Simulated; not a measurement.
Input (HSE06/def2-TZVPD):

Input:
```yaml
crystal:
  periodic: [false, false, false]
  atoms:
    - {symbol: C, position_ang: [-0.00000000, -0.00000000, -1.28727137]}
    - {symbol: C, position_ang: [0.00000000, 0.00000000, 0.00000000]}
    - {symbol: C, position_ang: [0.00000000, 0.00000000, 1.28727137]}
basis:
  gaussian:
    orbitals: def2-TZVPD
hamiltonian:
  xc: {name: HSE06}
output: {forces: true}
```

End of the output:

```
WARN dft: RAYON_NUM_THREADS=1 ignored (pool sized by the plan → 1); use --threads N
Functional definition: HSE06
integrals: 0.02 GiB planned
522 factors; their error is unknown
integrals: 0.05 GiB planned
42 factors; integrals over basis functions are off by at most 1.1e-4 eV
mean field: 0.28 GiB planned
mean field evaluation 1: about -3097.0896 eV, gradient 3.7e1 eV
mean field evaluation 2: about -3095.8661 eV, gradient 4.1e1 eV
mean field evaluation 4: about -3100.0452 eV, gradient 8.3e-1 eV
mean field evaluation 8: about -3100.0549 eV, gradient 4.1e-3 eV
mean field -3100.05485069 eV, -113.9249144700 hartree, gradient 1.7e-5 eV, S^2 0.000000; 0 other end points of the search recorded, 0 dependent functions left out
the calculation of the forces begins
reference -3100.05488610 eV, -113.9249157717 hartree; 9, 9 occupied and 102, 102 virtual orbitals, 522 factors
Total energy: -3100.05488610 eV, -113.9249157717 hartree
Atom 0 at    -0.000000    -0.000000    -1.287271 Å, force    -0.000000     0.000000    -0.111274 eV/Å
Atom 1 at     0.000000     0.000000     0.000000 Å, force     0.000000    -0.000000    -0.000000 eV/Å
Atom 2 at     0.000000     0.000000     1.287271 Å, force    -0.000000     0.000000     0.111274 eV/Å
Dipole moment:    -0.000000    -0.000000    -0.000000 e Å
```
